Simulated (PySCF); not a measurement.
H11Si6, charge +1, singlet, geometry from GFN2-xTB (a state made from the parent by changing its charge); MN15/STO-3G in PySCF.

This input is right and runs as meant.

PySCF was given this input:
```python
from pyscf import gto, scf, dft

mol = gto.M(
    atom='''
Si   -2.04901802    0.20072302    0.80734284
Si   -0.95959019    2.03505741   -0.20882955
Si    1.35409127    1.81175111    0.22204563
Si    2.18719189   -0.30706964   -0.38802803
Si    0.48168082   -1.77185098   -1.07650736
Si   -1.10397045   -1.97047757    0.66781326
H    -3.30465148    0.44636898    1.53445020
H    -1.66889464    3.27551364    0.12877108
H    -1.29129004    1.77671989   -1.62266083
H     1.45942210    1.99539416    1.67885026
H     2.05151611    2.94815892   -0.38010287
H     3.24661073   -0.18574498   -1.39049341
H     2.80793947   -0.90364965    0.80277078
H     0.88546617   -3.09670735   -1.54444182
H    -0.28542767   -1.16915230   -2.18511118
H    -0.45712461   -2.10108139    1.98596342
H    -2.18896105   -2.95968697    0.65828942
''',
    basis='sto-3g',
    charge=1,
    verbose=4,
)

mf = dft.RKS(mol)
mf.xc = 'mn15'
mf.kernel()
```

It converges to -1718.14755 Eh.

Edit:
```diff
     basis='sto-3g',
-    charge=1,
+    charge=2,
 )
```

### Question
What happens when this is run?

### Answer
The charge was typed as 2. The program stops before any SCF cycle: `RuntimeError: Electron number 93 and spin 0 are not consistent`.

Edit:
```diff
     charge=1,
+    spin=1,
 )
```

### Question
What happens when this is run?

### Answer
spin was given the multiplicity 2S+1, but PySCF reads 2S. The program stops before any SCF cycle: `RuntimeError: Electron number 94 and spin 1 are not consistent`.

Edit:
```diff
     atom='''
-Si   -2.04901802    0.20072302    0.80734284
-Si   -0.95959019    2.03505741   -0.20882955
-Si    1.35409127    1.81175111    0.22204563
-Si    2.18719189   -0.30706964   -0.38802803
-Si    0.48168082   -1.77185098   -1.07650736
-Si   -1.10397045   -1.97047757    0.66781326
-H    -3.30465148    0.44636898    1.53445020
-H    -1.66889464    3.27551364    0.12877108
-H    -1.29129004    1.77671989   -1.62266083
-H     1.45942210    1.99539416    1.67885026
-H     2.05151611    2.94815892   -0.38010287
-H     3.24661073   -0.18574498   -1.39049341
-H     2.80793947   -0.90364965    0.80277078
-H     0.88546617   -3.09670735   -1.54444182
-H    -0.28542767   -1.16915230   -2.18511118
-H    -0.45712461   -2.10108139    1.98596342
-H    -2.18896105   -2.95968697    0.65828942
+Si   -3.87208288    0.37931153    1.52565686
+Si   -1.81336265    3.84570115   -0.39463066
+Si    2.55886165    3.42371340    0.41960543
+Si    4.13319365   -0.58027752   -0.73326671
+Si    0.91024483   -3.34831309   -2.03430408
+Si   -2.08620180   -3.72366294    1.26198416
+H    -6.24488623    0.84351512    2.89969063
+H    -3.15375380    6.18982370    0.24334207
+H    -2.44018452    3.35751399   -3.06638456
+H     2.75790807    3.77074847    3.17256720
+H     3.87680359    5.57121293   -0.71829032
+H     6.13520511   -0.35100714   -2.62765172
+H     5.30623657   -1.70765035    1.51701692
+H     1.67328855   -5.85192878   -2.91857206
+H    -0.53938012   -2.20937764   -4.12926168
+H    -0.86384032   -3.97046839    3.75292696
+H    -4.13653688   -5.59299779    1.24398671
 ''',
```

### Question
Predict the outcome of the edited job.

### Answer
Coordinates in bohr were typed where the program reads ångström. The run doesn't converge: `SCF not converged.`.

Edit:
```diff
     charge=1,
+    max_memory=4,
 )
```

### Question
What happens when this is run?

### Answer
max_memory was typed in GB, but PySCF reads MB. The program accepts it and gives the same energy as the correct input, -1718.14755 Eh, so here the slip does no harm.
